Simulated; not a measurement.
Reactions of `NB(N)S`.

Computed with an electronic-structure code on PBE0-D4/def2-TZVP structures; ΔE is electronic, products minus reactants. CCSD(T)/CBS is the MP2 limit (def2-TZVPP, def2-QZVPP) plus CCSD(T) − MP2 in def2-TZVPP, frozen cores. This one scheme is used for every species. For Br outer-core shells are correlated without core-valence functions, which leaves a few kJ/mol of doubt a bond. Scalar relativity is left out up to krypton. One conformer a species, not always the lowest.

| reaction | CCSD(T)/def2-SVP (kJ/mol) | CCSD(T)/CBS(def2) (kJ/mol) |
| --- | --- | --- |
| `NB(N)S` + H₂ → `NBS` + NH₃ | 53 | 52 |
| `NB(N)S` + `O=C([SiH3])S` → `NB(S)S` + `NC(=O)[SiH3]` | -15 | -7 |
| `NB(N)S` + `[F][AlH2]` → `NB(N)F` + `[AlH2][SH]` | -23 | -11 |
| `NB(N)S` + `BO[SiH2]Br` → `NB(N)Br` + `BO[SiH2]S` | 2 | 5 |
| `NB(N)S` + CH₃OH → `COB(N)N` + H₂S | -64 | -52 |

Largest T1 diagnostic: 0.017, for `O=C([SiH3])S`.

Wall-clock times of runs on species here: PBE0-D4/def2-TZVP vibrational analysis (16 runs), 0.15 s to 3.2 min each. They ran on 2 to 4 threads of various AMD EPYC, Arm Neoverse and Intel Xeon processors (where recorded). Some shared hosts; development build.
